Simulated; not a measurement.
A set of 12 reactions (ligand exchange), with CCSD(T)/CBS values in kJ/mol:

```
                                                                      reaction      ΔE
                      `C#[C][Ga]([F])[F]` + CH₃SH → `C[S][Ga]([F])[F]` + `C#C`   -50.7
                            `N[SiH](O)[SbH2]` + HBr → `N[SiH](O)Br` + `[SbH3]`   -80.6
            `OB/C=[N]/[GeH3]` + `[NH2][GaH2]` → `OB[NH][GaH2]` + `C=[N][GeH3]`   -92.1
                                    `C[SiH](O)S` + CH₃OH → `CO[SiH](C)O` + H₂S   -42.3
                             `C[O][AlH][NH2]` + HCl → `[NH2][AlH][Cl]` + CH₃OH   -37.3
         `C[O][W]([NH2])(=[O])=[S]` + HCl → `[NH2][W](=[O])(=[S])[Cl]` + CH₃OH   -21.5
`C[Si](C)(C)[Se][Si](Cl)(Cl)Cl` + H–F → `C[Si](C)(C)F` + `Cl[Si](Cl)(Cl)[SeH]`   -57.5
                 `O[SiH](O)[SiH2][SiH3]` + H–F → `O[SiH](O)F` + `[SiH3][SiH3]`  -167.0
         `[NH2][Ta](=[O])([OH])[F]` + NH₃ → `[NH2][Ta]([NH2])(=[O])[OH]` + H–F    83.7
                `C#[C][Al]([CH3])[F]` + CH₃NH₂ → `C[NH][Al]([CH3])[F]` + `C#C`   -29.4
                                             `CNB(F)S` + H–F → `CNB(F)F` + H₂S   -79.8
                                `F[Si](F)(Cl)Br` + NH₃ → `N[Si](F)(F)Cl` + HBr    14.0
```

Program: an electronic-structure code. Geometries: PBE0-D4/def2-TZVP. ΔE: electronic, gas phase. CCSD(T)/CBS adds triple-zeta CCSD(T) − MP2 to the extrapolated MP2 energy (def2 sets, frozen cores). This one scheme is used for every species. DFT in def2-TZVPP. B3LYP here is the variant with VWN-RPA as its local correlation; programs differ in this. def2 core potentials past Kr. For Br, Ga, Ge, Sb, Se, Ta, W outer-core shells are correlated without core-valence functions, which leaves a few kJ/mol of doubt a bond. Scalar relativity is left out up to krypton. Each species was taken in one conformer, which may not be the lowest. Close contacts that the SMILES don't draw, and that count in the energies: Ga···O 2.21 Å in `OB[NH][GaH2]`.

(1) Give the mean, mean absolute and largest difference (level minus CCSD(T)/CBS, kJ/mol) for: r2SCAN-D4, ωB97X-V, ωB97M-V, PBE, r2SCAN, PBE0, B3LYP, MP2/def2-TZVPP, SCS-MP2/def2-TZVPP, CCSD/def2-TZVPP, CCSD(T)/def2-TZVPP, SCS-MP2/def2-QZVPP, HF/CBS(def2), MP2/CBS(def2). (Best estimate.)

The largest T1 diagnostic in the set is 0.022, for `[NH2][W](=[O])(=[S])[Cl]` (customary mark 0.02).

CCSD(T)/CBS is a level of theory with its own doubt, and the functionals carry their triple-zeta basis error, so these figures describe this set and don't rank the functionals.

Results:

(1) Computed: 
```
             level   mean  mean absolute  largest
         r2SCAN-D4   -0.8            4.5     16.1
           ωB97X-V   -0.6            4.6     14.7
           ωB97M-V   -2.0            4.6     11.6
               PBE    3.8            7.4     16.1
            r2SCAN   -1.5            5.4    -18.2
              PBE0    0.8            4.9    -13.5
             B3LYP   -3.8            9.0    -38.0
    MP2/def2-TZVPP   -0.8            3.7     -9.5
SCS-MP2/def2-TZVPP   -2.5            5.4    -11.7
   CCSD/def2-TZVPP   -2.8            6.3    -13.3
CCSD(T)/def2-TZVPP   -1.0            3.9      6.7
SCS-MP2/def2-QZVPP   -2.2            3.9    -11.2
      HF/CBS(def2)  -11.7           18.1    -51.6
     MP2/CBS(def2)    0.2            4.5    -13.7
```

Wall-clock times of runs on species here (2 to 18 atoms): PBE0-D4/def2-TZVPP single point (38 runs), 0.15 to 16 s each on 2 to 4 threads, plus one NVIDIA H100 GPU for 3 of the runs; B97M-V/def2-TZVPP single point (34 runs), 0.45 to 75 s each on 2 to 4 threads, plus one NVIDIA H100 GPU for 2 of the runs; wB97M-V/def2-TZVPP single point (38 runs), 0.55 to 74 s each on 2 to 4 threads, plus one NVIDIA H100 GPU for 3 of the runs; CCSD(T)/def2-QZVPP single point (13 runs), 0.75 to 87 s each on 2 to 4 threads, plus one NVIDIA H100 GPU for 3 of the runs; PBE0-D4/def2-TZVP relaxation (38 runs), 0.6 s to 2.2 min each on 2 to 4 threads, plus one NVIDIA H100 GPU for 4 of the runs; PBE0-D4/def2-TZVP vibrational analysis (31 runs), 1.2 s to 3.8 min each on 2 to 4 threads, plus one NVIDIA H100 GPU for 2 of the runs. They ran on various AMD EPYC, Arm Neoverse and Intel Xeon processors (where recorded). Some hosts and some GPUs were shared, and the program was a development build.
